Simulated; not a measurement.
Reactions of C3H8FInO (`CC(C)[O][InH][F]`).

Gas-phase electronic energies from the program, PBE0-D4/def2-TZVP geometries. CBS: MP2 limit from def2 TZ/QZ plus the TZ coupled-cluster correction, frozen cores. This one scheme is used for every species, atoms too. Functionals use def2-TZVPP. B3LYP here is the variant with VWN-RPA as its local correlation; programs differ in this. Open shells (•) are unrestricted, without spin–orbit coupling. Spin–orbit coupling would lower the free atoms: a little for C, F, O; strongly for In. Elements past krypton have def2 core potentials. Bonds to Ge, I, In are less sure, by a few kJ/mol each and by 10 to 20 or more in all where they break to atoms, as the def2 sets lack core-valence functions. Scalar relativity is left out up to krypton. Each species was taken in one conformer, which may not be the lowest.

```tsv
reaction	B3LYP-D4 (kcal/mol)	MP2/CBS(def2) (kcal/mol)	CCSD(T)/CBS(def2) (kcal/mol)
`CC(C)[O][InH][F]` + `[OH][Ge][Cl]` → `CC(C)[O][Ge][Cl]` + `[OH][InH][F]`	-0.4	0.5	1.0
`CC(C)[O][InH][F]` + `[SiH3]I` → `[F][InH][I]` + `CC(C)O[SiH3]`	-30.2	-28.2	-28.1
`CC(C)[O][InH][F]` → `[OH][InH][F]` + propene	14.9	17.5	16.5
`CC(C)[O][InH][F]` → 3 C• + F• + 8 H• + In• + O•	1215.0	1243.7	1225.7
`CC(C)[O][InH][F]` + `[OH][Ge][SH]` → `[F][InH][SH]` + `CC(C)[O][Ge][OH]`	-14.6	-14.4	-13.9
`CC(C)[O][InH][F]` + `F[SiH](Cl)Cl` → `[F][InH][Cl]` + `CC(C)O[SiH](F)Cl`	-28.0	-25.0	-25.7
`CC(C)[O][InH][F]` + NH₃ → `CC(C)[O][InH][NH2]` + H–F	14.3	11.0	12.1
`CC(C)[O][InH][F]` + H₂ → `CC(C)[O][InH2]` + H–F	11.0	12.0	11.0
`CC(C)[O][InH][F]` → `[F][InH]`• + `CC(C)[O]`•	69.8	92.6	83.0
`CC(C)[O][InH][F]` → `C[CH]C`• + `[O][InH][F]`•	91.4	111.6	101.6
```

Largest T1 diagnostic: 0.021, for `[F][InH]`•.

Wall-clock times of runs on species here (2 to 16 atoms): PBE0-D4/def2-TZVPP single point (23 runs), 0.05 to 14 s each on 2 to 4 threads, plus one NVIDIA H100 GPU for 6 of the runs; PBE0-D4/def2-TZVP vibrational analysis (18 runs), 0.15 s to 4.1 min each on 2 to 4 threads, plus one NVIDIA H100 GPU for 2 of the runs. They ran on AMD EPYC 7R13 or Arm Neoverse V2 (where recorded). Some hosts and some GPUs were shared, and the program was a development build.
